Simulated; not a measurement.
Reactions of `CB(F)[SeH]`.

Program: an electronic-structure code. Geometries: PBE0-D4/def2-TZVP. ΔE: electronic, gas phase. CCSD(T)/CBS adds triple-zeta CCSD(T) − MP2 to the extrapolated MP2 energy (def2 sets, frozen cores). This one scheme is used for every species. DFT in def2-TZVPP. B3LYP here is the variant with VWN-RPA as its local correlation; programs differ in this. For Ga, Se outer-core shells are correlated without core-valence functions, which leaves a few kJ/mol of doubt a bond. Scalar relativity is left out up to krypton. Each species was taken in one conformer, which may not be the lowest.

```json
{"reaction": "`CB(F)[SeH]` + `COB(N)N` → `C[Se]B(C)F` + `NB(N)O`", "MP2/CBS(def2) (kcal/mol)": "-13.4", "B3LYP-D4 (kcal/mol)": "-10.1", "CCSD(T)/CBS(def2) (kcal/mol)": "-11.6"}
{"reaction": "`CB(F)[SeH]` + `C[Se][SiH](O)F` → `C[Se]B(C)F` + `O[SiH](F)[SeH]`", "MP2/CBS(def2) (kcal/mol)": "-0.5", "B3LYP-D4 (kcal/mol)": "-0.2", "CCSD(T)/CBS(def2) (kcal/mol)": "-0.5"}
{"reaction": "`CB(F)[SeH]` + `[Cl][GaH][Cl]` → `[Cl][Ga]([Cl])[SeH]` + `CBF`", "MP2/CBS(def2) (kcal/mol)": "-8.4", "B3LYP-D4 (kcal/mol)": "-8.2", "CCSD(T)/CBS(def2) (kcal/mol)": "-7.8"}
{"reaction": "`CB(F)[SeH]` + `O[SiH2]N[SiH3]` → `CN([SiH3])[SiH2]O` + `FB[SeH]`", "MP2/CBS(def2) (kcal/mol)": "23.5", "B3LYP-D4 (kcal/mol)": "22.2", "CCSD(T)/CBS(def2) (kcal/mol)": "23.0"}
{"reaction": "`CB(F)[SeH]` + `N=C[SiH2]O` → `CB(F)[SiH2]O` + `N=C[SeH]`", "MP2/CBS(def2) (kcal/mol)": "33.1", "B3LYP-D4 (kcal/mol)": "29.0", "CCSD(T)/CBS(def2) (kcal/mol)": "31.9"}
{"reaction": "`CB(F)[SeH]` + `CCOB(F)Cl` → `CCOB(C)F` + `FB(Cl)[SeH]`", "MP2/CBS(def2) (kcal/mol)": "0.3", "B3LYP-D4 (kcal/mol)": "0.3", "CCSD(T)/CBS(def2) (kcal/mol)": "0.2"}
{"reaction": "`CB(F)[SeH]` + `FBBCl` → `FB[SeH]` + `CB(F)BCl`", "MP2/CBS(def2) (kcal/mol)": "-0.8", "B3LYP-D4 (kcal/mol)": "-1.2", "CCSD(T)/CBS(def2) (kcal/mol)": "-1.0"}
{"reaction": "`CB(F)[SeH]` + `CC(=N)[SeH]` → `CB([SeH])[SeH]` + `CC(=N)F`", "MP2/CBS(def2) (kcal/mol)": "16.8", "B3LYP-D4 (kcal/mol)": "17.4", "CCSD(T)/CBS(def2) (kcal/mol)": "16.5"}
{"reaction": "`CB(F)[SeH]` + H₂O → `CB(O)F` + H₂Se", "MP2/CBS(def2) (kcal/mol)": "-16.4", "B3LYP-D4 (kcal/mol)": "-19.8", "CCSD(T)/CBS(def2) (kcal/mol)": "-17.7"}
{"reaction": "`CB(F)[SeH]` + `O[SiH3]` → `CB(F)O[SiH3]` + H₂Se", "MP2/CBS(def2) (kcal/mol)": "-17.0", "B3LYP-D4 (kcal/mol)": "-19.9", "CCSD(T)/CBS(def2) (kcal/mol)": "-18.4"}
```

Largest T1 diagnostic: 0.014, for `FBBCl`.

Wall times of runs on species here (3 to 14 atoms): PBE0-D4/def2-TZVPP single point (28 runs), 0.2 to 10 s each on 2 to 4 threads, plus one NVIDIA H100 GPU for 2 of the runs; B3LYP-D4/def2-TZVPP single point (28 runs), 0.25 to 10 s each on 2 to 4 threads, plus one NVIDIA H100 GPU for 2 of the runs; CCSD(T)/def2-TZVPP single point (28 runs), 0.3 s to 8.1 min each on 2 to 4 threads, plus one NVIDIA H100 GPU for 4 of the runs; PBE0-D4/def2-TZVP vibrational analysis (22 runs), 0.8 s to 5.4 min each on 2 to 4 threads. They ran on various AMD EPYC, Arm Neoverse and Intel Xeon processors (where recorded). Some hosts and some GPUs were shared with other jobs. The program was a development build.
